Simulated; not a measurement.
Correlation energies from several functionals, in hartree. Species: Cs4+ [Kr] 4d10 5s2 5p3; Fr [Rn] 7s1. Calculated with a radial shooting solver on a logarithmic mesh with Libxc functionals: non-relativistic Kohn-Sham, exchange-only B88, spin-polarised, spherical densities, point nucleus. Every spin shell is full or empty, so the densities are truly spherical. Functionals are evaluated on that one density, not self-consistently.

| functional | Cs4+ | Fr |
|---|---|---|
| PW92 | -5.0566 | -9.0757 |
| VWN5 | -5.0790 | -9.1116 |
| Wigner | -2.6844 | -4.6652 |
| PBE | -2.8077 | -5.3659 |
| P86 | -3.1880 | -6.0344 |
| OP (B88) | -2.5659 | -4.6116 |
| TPSS | -2.8082 | -5.3620 |
| r2SCAN | -2.8235 | -5.4168 |
| B95 | -3.4701 | -6.6723 |
| Tao-Mo | -2.7168 | -5.2466 |

Time and hardware: of two timed runs behind this, the shorter took 0.22 s of wall time and the longer 0.31 s, on one thread (processor not recorded).
